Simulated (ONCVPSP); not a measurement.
## Pseudopotential generation for Mg: ONCV, LDA (Perdew-Wang 92), scalar-relativistic.

| Property | Result |
| --- | --- |
| Element | Mg (Z = 12) |
| Generator | ONCVPSP 4.0.1 |
| Type | optimised norm-conserving Vanderbilt (ONCV) |
| Functional | LDA (Perdew-Wang 92) |
| Relativity | scalar-relativistic |
| Frozen core | [He] |
| Valence charge | 10 |
| Reference configuration | 2s2 2p6 3s2 |
| Partial waves | 2s+3s: rc 1.30 bohr, ncon 5, nbas 7, qcut 7.4 1/bohr, 2 projectors; 2p: rc 1.15 bohr, ncon 5, nbas 9, qcut 9.7 1/bohr, 2 projectors, debl 2.9 Ha; d scattering state at 0.1 Ha: rc 1.00 bohr, ncon 3, nbas 6, qcut 11.3 1/bohr, 1 projector |
| Local potential | polynomial inside 0.65 bohr (lpopt 1, dvloc0 6 Ha) |
| Core correction | Teter function, fcfact 2.5, rcfact 1.7 |

All-electron outer shells of the reference configuration (LDA (PZ), scalar-relativistic, ld1.x):

```json
{"shell": "1s", "level (eV)": "-1253.43", "outermost node (bohr)": "–", "outermost maximum (bohr)": "0.09"}
{"shell": "2s", "level (eV)": "-79.28", "outermost node (bohr)": "0.18", "outermost maximum (bohr)": "0.55"}
{"shell": "2p", "level (eV)": "-46.72", "outermost node (bohr)": "–", "outermost maximum (bohr)": "0.48"}
{"shell": "3s", "level (eV)": "-4.79", "outermost node (bohr)": "0.90", "outermost maximum (bohr)": "2.53"}
```

Task: Does the generator finish with these settings?

Result: No. ONCVPSP 4.0.1 stopped with "test_data: must have ncon+3 <= nbas <= ncon+5, l= 0": the input breaks a rule of the program on the basis size: nbas must lie between ncon + 3 and ncon + 5.

Cost: the ONCVPSP run behind this lasted 0.01 s of wall time on one thread (processor not recorded).
